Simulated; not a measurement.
Reactions of `[AlH2][SiH2][SiH2]Cl`.

Isolated molecules relaxed with PBE0-D4/def2-TZVP; ΔE leaves out vibrations. CBS: MP2 limit from def2 TZ/QZ plus the TZ coupled-cluster correction, frozen cores. This one scheme is used for every species. Double bonds are as drawn, so ΔE can hold a change between cis and trans. DFT in def2-TZVPP. For Br, Ge outer-core shells are correlated without core-valence functions, which leaves a few kJ/mol of doubt a bond. Scalar relativity is left out up to krypton. One conformer a species, not always the lowest. Close contacts that the SMILES don't draw, and that count in the energies: Cl···Al 2.53 Å in `[AlH2][SiH2][SiH2]Cl`.

```json
{"reaction": "`[AlH2][SiH2][SiH2]Cl` + `C[N]([GeH3])[SiH](O)F` → `CN([SiH2]Cl)[SiH](O)F` + `[AlH2][SiH2][GeH3]`", "HF/CBS(def2) (kJ/mol)": "-69", "PBE0-D4 (kJ/mol)": "-46", "ωB97M-V (kJ/mol)": "-49", "CCSD(T)/CBS(def2) (kJ/mol)": "-50"}
{"reaction": "`[AlH2][SiH2][SiH2]Cl` + `CC(C)[O][AlH2]` → `[AlH2][O][SiH2][AlH2]` + `CC(C)[SiH2]Cl`", "HF/CBS(def2) (kJ/mol)": "-168", "PBE0-D4 (kJ/mol)": "-110", "ωB97M-V (kJ/mol)": "-127", "CCSD(T)/CBS(def2) (kJ/mol)": "-132"}
{"reaction": "`[AlH2][SiH2][SiH2]Cl` + `[SiH3]/C=C/[SiH3]` → `[SiH3]/C=C\\[SiH2]Cl` + `[AlH2][SiH2][SiH3]`", "HF/CBS(def2) (kJ/mol)": "11", "PBE0-D4 (kJ/mol)": "27", "ωB97M-V (kJ/mol)": "29", "CCSD(T)/CBS(def2) (kJ/mol)": "24"}
{"reaction": "`[AlH2][SiH2][SiH2]Cl` + `CCCN` → `NCC[CH2][AlH2]` + `[SiH3][SiH2]Cl`", "HF/CBS(def2) (kJ/mol)": "35", "PBE0-D4 (kJ/mol)": "60", "ωB97M-V (kJ/mol)": "48", "CCSD(T)/CBS(def2) (kJ/mol)": "52"}
{"reaction": "`[AlH2][SiH2][SiH2]Cl` + `O[SiH](O)Br` → `O[SiH](Br)[O][AlH2]` + `[SiH3][SiH2]Cl`", "HF/CBS(def2) (kJ/mol)": "-179", "PBE0-D4 (kJ/mol)": "-108", "ωB97M-V (kJ/mol)": "-129", "CCSD(T)/CBS(def2) (kJ/mol)": "-131"}
{"reaction": "`[AlH2][SiH2][SiH2]Cl` + `BNC=C` → `B[NH][AlH2]` + `C=C[SiH2][SiH2]Cl`", "HF/CBS(def2) (kJ/mol)": "-113", "PBE0-D4 (kJ/mol)": "-56", "ωB97M-V (kJ/mol)": "-80", "CCSD(T)/CBS(def2) (kJ/mol)": "-84"}
{"reaction": "`[AlH2][SiH2][SiH2]Cl` + `CN[SiH3]` → `CN[SiH2][AlH2]` + `[SiH3][SiH2]Cl`", "HF/CBS(def2) (kJ/mol)": "26", "PBE0-D4 (kJ/mol)": "51", "ωB97M-V (kJ/mol)": "54", "CCSD(T)/CBS(def2) (kJ/mol)": "49"}
```

Largest T1 diagnostic: 0.013, for `[AlH2][SiH2][SiH3]`.

Wall-clock times of runs on species here (7 to 15 atoms): PBE0-D4/def2-TZVPP single point (20 runs), 1.3 to 12 s each on 2 to 4 threads, plus one NVIDIA H100 GPU for 2 of the runs; wB97M-V/def2-TZVPP single point (20 runs), 3.9 to 20 s each on 2 to 4 threads, plus one NVIDIA H100 GPU for 2 of the runs; PBE0-D4/def2-TZVP relaxation (20 runs), 9 s to 2.4 min each on 2 to 4 threads, plus one NVIDIA H100 GPU for 3 of the runs; PBE0-D4/def2-TZVP vibrational analysis (14 runs), 48 s to 4.1 min each on 2 to 4 threads, plus one NVIDIA H100 GPU for one of the runs. They ran on various AMD EPYC, Arm Neoverse and Intel Xeon processors (where recorded). Some hosts and some GPUs were shared, and the program was a development build.
